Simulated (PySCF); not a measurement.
## Telling isomers of C7H9N3Si apart by NMR

One averaged value for each set of equivalent atoms, no solvent model, non-relativistic Hamiltonian, one conformer. PBE0/pcSseg-1 with gauge-including orbitals; GFN2-xTB structure; PySCF.

References, each an isolated molecule treated in the same way: ¹H (σ = 31.72 ppm), ¹³C (σ = 186.93 ppm) against TMS. Where no couplings were computed, multiplicities follow the n + 1 count of equivalent neighbours, and m marks all less simple cases (inequivalent or close neighbours, rings, F or P nearby). Shifts are as computed. Against solution values, carbons near 30 ppm lie about +3 ppm off and those near 130 ppm about +5 ppm. Of 1211 compounds with measured shifts, 218 miss one by over three times the rms of a fit or turn the order of signals round; such compounds aren't used in these exercises. OH and NH positions are gas-phase values without hydrogen bonding to other molecules.

(1) Tabulate the signals of `Cn1nnc2ccc([SiH3])cc21`, `Cc1c([SiH3])ccc2cnnn12`, `Cc1cc([SiH3])c2n[nH]nc2c1`, `Cc1nnc([SiH3])c(C)c1C#N`, `Cc1cccc2c([SiH3])nnn12` and their relative energies.

(2) What is the quickest way to tell Cc1cc([SiH3])c2n[nH]nc2c1 from Cc1nnc([SiH3])c(C)c1C#N?

(3) What is the quickest way to tell Cc1cc([SiH3])c2n[nH]nc2c1 from Cc1cccc2c([SiH3])nnn12?

(4) What is the quickest way to tell Cn1nnc2ccc([SiH3])cc21 from Cc1c([SiH3])ccc2cnnn12?

Answers

(1) 
```tsv
SMILES	carbon types	δC	δH	E rel. (kcal/mol)
Cn1nnc2ccc([SiH3])cc21	3×C 3×CH 1×CH3	152.5, 140.5, 134.4, 132.3, 125.8, 120.2, 34.6	8.46 (d, 1H), 8.01 (s, 1H), 7.88 (d, 1H), 4.76 (s, 3H), 4.45 (s, 3H)	5.0
Cc1c([SiH3])ccc2cnnn12	3×C 3×CH 1×CH3	146.8, 141.3, 135.5, 129.4, 119.8, 117.0, 17.2	8.19 (m, 1H), 7.85 (d, 1H), 7.48 (d, 1H), 4.63 (s, 3H), 3.41 (s, 3H)	9.7
Cc1cc([SiH3])c2n[nH]nc2c1	4×C 2×CH 1×CH3	151.2, 147.4, 143.2, 141.4, 127.6, 125.3, 25.2	11.76 (br s, 1H), 8.15 (s, 1H), 7.93 (s, 1H), 4.78 (s, 3H), 2.71 (s, 3H)	0.0
Cc1nnc([SiH3])c(C)c1C#N	5×C 2×CH3	166.1, 163.4, 150.0, 121.0, 113.5, 25.4, 20.7	4.78 (s, 3H), 3.13 (s, 3H), 2.71 (s, 3H)	22.1
Cc1cccc2c([SiH3])nnn12	3×C 3×CH 1×CH3	147.2, 141.3, 130.2, 130.0, 121.4, 118.0, 21.0	8.02 (d, 1H), 7.49 (m, 1H), 7.07 (d, 1H), 4.84 (s, 3H), 3.08 (s, 3H)	5.6
```

Energies are electronic energies at PBE0/pcSseg-1 on these geometries, without zero-point or thermal terms, each for the one conformer computed, which needn't be the lowest.

(2) Both give the same number of carbon signals, but DEPT or the intensities differ. The first has an aromatic CH at 143.2 ppm, the second a substituted aromatic carbon next to a ring nitrogen (C) at 166.1 ppm. Their most deshielded carbons lie at 151.2 and 166.1 ppm. In the proton spectra the most deshielded non-exchanging signals are 8.15 (s, 1H) and 4.78 (s, 3H).

(3) Both give the same number of carbon signals, but DEPT or the intensities differ. The first has an aromatic CH at 143.2 ppm, the second an aromatic CH at 118.0 ppm. Their most deshielded carbons lie at 151.2 and 147.2 ppm.

(4) Both give the same number of carbon signals, with the same numbers of each carbon type, so the positions decide. The first has a methyl carbon bonded to N (CH3) at 34.6 ppm, the second a methyl carbon on an aromatic ring (CH3) at 17.2 ppm. Their most deshielded carbons lie at 152.5 and 146.8 ppm.

Timing: 5 timed runs behind this (PBE0/pcSseg-1 NMR shielding; inputs of 20 atoms) took 47 s to 3.1 min of wall time each (median 60 s), on one thread of Arm Neoverse V2 (where recorded). Some hosts were shared with other jobs.
